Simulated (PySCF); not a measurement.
Estimate the missing entries of this data sheet.

C₆H₇Cl₂N.
InChI=1S/C6H7Cl2N/c1-2-5(3-4-9)6(7)8/h2,6H,3H2,1H3/b5-2+

Conformer (atom-mapped SMILES and torsion angles): `[CH3:1]/[CH:2]=[C:3](\[CH2:4][C:5]#[N:6])[CH:7]([Cl:8])[Cl:9]`: C2–C3–C4–C5 67°, C2–C3–C7–Cl8 -120°.

```csv
property,level,value
point group of the GFN2-xTB geometry,GFN2-xTB,?
"rotational constants A, B, C of the GFN2-xTB geometry",GFN2-xTB,"1.470, 0.834, 0.675 GHz"
dipole moment,CAM-B3LYP/def2-SVPD,4.22 D
HOMO energy,CAM-B3LYP/def2-SVPD,-9.36 eV
LUMO energy,CAM-B3LYP/def2-SVPD,0.07 eV
lowest singlet excitation,TDDFT CAM-B3LYP/def2-SVPD,?
lowest triplet excitation (Tamm–Dancoff),TDA CAM-B3LYP/def2-SVPD,?
static isotropic polarisability,CAM-B3LYP/def2-SVPD,?
electronic spatial extent ⟨r²⟩ about the centre of nuclear charge,CAM-B3LYP/def2-SVPD,?
```

The electronic properties come from PySCF, for the isolated species, density fitting.

Q: What is the lowest singlet excitation?

A: 6.66 eV (186 nm, f = 0.253).

Q: Give the point group of the GFN2-xTB geometry.

A: C1.

Q: What is the lowest triplet excitation (Tamm–Dancoff)?

A: 4.16 eV.

Q: Give the static isotropic polarisability.

A: 102.2 au.

Q: Give the electronic spatial extent ⟨r²⟩ about the centre of nuclear charge.

A: 1763 bohr².

In atomic units the dipole is 1.66 e·bohr (1 au = 2.5417 D). The polarisability is 15.14 Å³ as a volume (1 au = 0.148185 Å³), or 1.22 au for each of the 84 electrons.

One conformer stands for the species.

Run time: the TDDFT CAM-B3LYP/def2-SVPD run behind this (16 atoms in its input) took 2.1 min of wall time on one thread of Intel Xeon at 2.7 GHz, with a peak memory of 1.1 GiB. The host was shared with other jobs.
